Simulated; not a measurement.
Cost and result up the ladder for (MeMg-mu-H)2 (C2H8Mg2) (12 atoms). Total charge 0; singlet. Geometry: r2SCAN-D4/def2-SVP.

```xyz
12

C    -2.119    2.740    0.475
C     2.126   -2.734   -0.479
Mg   -0.870    1.085    0.195
Mg    0.835   -1.114   -0.189
H     0.416    0.116    1.185
H    -0.459   -0.151   -1.176
H    -2.555    2.775    1.490
H    -2.965    2.759   -0.235
H    -1.579    3.695    0.340
H     1.851   -3.347   -1.355
H     3.170   -2.408   -0.642
H     2.151   -3.416    0.390
```

The program on 2 threads of Intel Xeon Platinum 8259CL on a shared host. Times are rough, and most runs start from the orbitals of an earlier one. r2SCAN0-D4/def2-TZVP serves as the yardstick here, not as an exact answer. Differences are given only for rows in sets of like size (and for xTB, whose basis is part of the method), since another set adds its own error. Binding counts from free atoms at the same level (C triplet, Mg singlet, H doublet; other spins of the atoms weren't run), without zero-point energy or a counterpoise term.

Correlated methods freeze 4 core orbitals; core or outer-core shells of Mg are correlated, in sets that lack core-valence functions. The rows differ in basis, and correlated rows in double-zeta sets carry the largest basis error.

Correlated methods converge slowly with the basis, most of all in double-zeta sets.

```tsv
level	functions	wall time
HF/STO-3G	36	0.2 s
HF/def2-TZVP	174	1.6 s
PBE-D4/def2-SVP	104	1.6 s
PBE0-D4/def2-SVP	104	1.8 s
MP2/def2-TZVP	174	2.4 s
PBE0-D4/def2-TZVP	174	3 s
PBE-D4/def2-TZVP (with forces)	174	3 s
BHLYP-D4/def2-TZVP	174	3.2 s
r2SCAN-D4/def2-TZVP	174	3.8 s
r2SCAN0-D4/def2-TZVP	174	4.8 s
CCSD(T)/def2-SVP	104	11 s
```

Problem. Estimate what each level gives for the binding energy per atom (eV).

Solution. 
| level | binding energy per atom (eV) | difference from r2SCAN0-D4/def2-TZVP (eV) |
| --- | --- | --- |
| HF/STO-3G | 3.48 | – |
| HF/def2-TZVP | 2.32 | -0.74 |
| PBE-D4/def2-SVP | 3.06 | – |
| PBE0-D4/def2-SVP | 3.05 | – |
| MP2/def2-TZVP | 2.93 | -0.12 |
| PBE0-D4/def2-TZVP | 3.04 | -0.01 |
| PBE-D4/def2-TZVP (with forces) | 3.06 | 0.01 |
| BHLYP-D4/def2-TZVP | 3.00 | -0.05 |
| r2SCAN-D4/def2-TZVP | 3.08 | 0.03 |
| r2SCAN0-D4/def2-TZVP | 3.05 | 0.00 |
| CCSD(T)/def2-SVP | 2.90 | – |
